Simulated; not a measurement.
Values are calculated unless marked as measured or tabulated.
All-electron atom: the cerium ion Ce3+ in [Xe] 4f1.

Level of theory: scalar-relativistic Kohn-Sham, PBE, spin-polarised, spherical densities, point nucleus; open shells are filled with parallel spins first (spin-orbit coupling, left out, can overturn this in heavy ions) (a radial shooting solver on a logarithmic mesh with Libxc functionals).

Energy parts (eV):
part                      energy
total                 -241069.15
kinetic                255526.25
electron-nucleus      -582665.47
Hartree                 91746.12
exchange-correlation    -5676.04

Orbitals (lengths in bohr, moments of r in powers of bohr; <r^-3> diverges for s and p1/2):
orbital,occ.,eigenvalue (eV),<r^2>,<r^4>,<r^-3>
1s down,1,-40294.91,0.0008207,1.775e-06,-
1s up,1,-40294.91,0.0008207,1.775e-06,-
2s up,1,-6471.674,0.01306,0.0002930,-
2s down,1,-6471.673,0.01306,0.0002930,-
2p down,3,-5798.273,0.01041,0.0002145,7972
2p up,3,-5798.273,0.01041,0.0002145,7972
3s up,1,-1412.185,0.08870,0.01191,-
3s down,1,-1411.929,0.08868,0.01190,-
3p up,3,-1198.052,0.08874,0.01245,1596
3p down,3,-1197.796,0.08871,0.01244,1596
3d up,5,-893.9703,0.07581,0.01034,218.6
3d down,5,-893.7713,0.07578,0.01033,218.7
4s up,1,-304.8200,0.4581,0.3049,-
4s down,1,-304.0628,0.4579,0.3048,-
4p up,3,-234.9269,0.5174,0.4001,343.7
4p down,3,-234.1595,0.5173,0.3999,343.8
4d up,5,-134.3464,0.6417,0.6693,38.71
4d down,5,-133.5681,0.6417,0.6700,38.72
5s up,1,-63.9010,2.522,9.213,-
5s down,1,-63.4096,2.536,9.326,-
5p up,3,-46.1017,3.300,16.18,52.85
5p down,3,-45.7221,3.325,16.42,52.18
4f up,1,-28.9703,1.430,4.987,4.384
4f down,0,-28.2722,1.457,5.235,4.351
5d up,0,-23.7558,6.212,60.59,3.786
5d down,0,-23.5568,6.276,61.84,3.716
6s up,0,-20.7302,12.60,220.6,-
6s down,0,-20.6170,12.67,223.1,-

The highest occupied level is 4f up at -28.970 eV. Summed over all electrons, <r^2> = 38.36 bohr^2, which gives a Langevin (diamagnetic) susceptibility term of -30.4 x 10^-6 cm^3/mol. The density falls to 0.001 e/bohr^3 at r = 3.46 bohr. Spin moment in Bohr magnetons: 1.

Timing: the calculation behind this needed 0.26 s of wall time on one thread (processor not recorded).
